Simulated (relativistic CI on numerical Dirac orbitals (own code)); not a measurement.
## Radial parameters of Sg48+

Computed by Dirac-Coulomb-Breit CI, KLI orbitals optimised for each configuration, QED by a radiative potential, unscaled Slater integrals (own radial code, finite nucleus).

Slater integrals F^k, G^k are unscaled and averaged over j, outside the closed core [Ar] 3d10; ζ comes from projecting the Hamiltonian with its Breit term on Σ l·s of the shell.

- 4s²4p⁶4d¹⁰4f¹²: F^2(4f,4f) = 406870, F^4(4f,4f) = 266020, F^6(4f,4f) = 194800, ζ(4f) = 64717 cm⁻¹; <r>(4f) = 0.2596, <r^2>(4f) = 0.07687 (bohr units).
- 4s²4p⁶4d⁹4f¹³: ζ(4d) = 314250, F^2(4d,4f) = 362220, F^4(4d,4f) = 235010, G^1(4d,4f) = 370980, G^3(4d,4f) = 255330, G^5(4d,4f) = 187410, ζ(4f) = 64352 cm⁻¹; <r>(4d) = 0.277, <r^2>(4d) = 0.08797, <r>(4f) = 0.2598, <r^2>(4f) = 0.07704 (bohr units).
- 4s²4p⁶4d¹⁰4f¹¹5s: F^2(4f,4f) = 409240, F^4(4f,4f) = 267660, F^6(4f,4f) = 196040, ζ(4f) = 65571, G^3(4f,5s) = 58372 cm⁻¹; <r>(4f) = 0.2583, <r^2>(4f) = 0.0761, <r>(5s) = 0.4532, <r^2>(5s) = 0.2295 (bohr units).

Averages of the first 10 configurations, taken without configuration mixing, which lowers the lowest level and can move excited configurations by several eV; other configurations of the list can lie among them:

```
     Configuration  Parity  States  Average energy above the lowest level (eV)
    4s²4p⁶4d¹⁰4f¹²    even      91                                        28.4
     4s²4p⁶4d⁹4f¹³     odd     140                                       525.0
  4s²4p⁶4d¹⁰4f¹¹5s     odd     728                                       425.6
     4s²4p⁶4d⁸4f¹⁴    even      45                                      1025.4
 4s²4p⁶4d¹⁰4f¹⁰5s²    even    1001                                       839.3
  4s²4p⁶4d¹⁰4f¹¹5p    even    2184                                       663.2
    4s²4p⁵4d¹⁰4f¹³    even      84                                      1112.2
4s²4p⁶4d¹⁰4f¹⁰5s5p     odd   12012                                      1072.6
   4s²4p⁶4d⁹4f¹²5s    even    1820                                       918.3
    4s²4p⁴4d¹⁰4f¹⁴    even      15                                      2197.3
```

Cost: the run behind this took 4.5 s on one thread (processor not recorded).
